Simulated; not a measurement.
Reactions of C₃H₈SSi (`C=C(C)S[SiH3]`).

Isolated molecules relaxed with PBE0-D4/def2-TZVP; ΔE leaves out vibrations. CCSD(T)/CBS is the MP2 limit (def2-TZVPP, def2-QZVPP) plus CCSD(T) − MP2 in def2-TZVPP, frozen cores. This one scheme is used for every species. One conformer a species, not always the lowest.

(1) Order these by ΔE at CCSD(T)/CBS, lowest first. (An estimate is asked.)
A. `C=C(C)S[SiH3]` + CH₃OH → `C=C(C)OC` + `[SiH3]S`
B. `C=C(C)S[SiH3]` + `C=CS` → `C=CSC` + `C=CS[SiH3]`
C. `C=C(C)S[SiH3]` + `O[SiH](F)O[SiH2]F` → `CO[SiH](F)O[SiH2]F` + `C=CS[SiH3]`

Largest T1 diagnostic: 0.012, for `C=CS[SiH3]`.

Answers

(1) A (-1.1 kcal/mol), B (+4.3 kcal/mol), C (+17.3 kcal/mol).

Wall-clock times of runs on species here: CCSD(T)/def2-QZVPP single point (2 runs), 87 s to 5.6 min each. They ran on 2 to 4 threads of Intel Xeon Platinum 8488C (where recorded). Some shared hosts; development build.
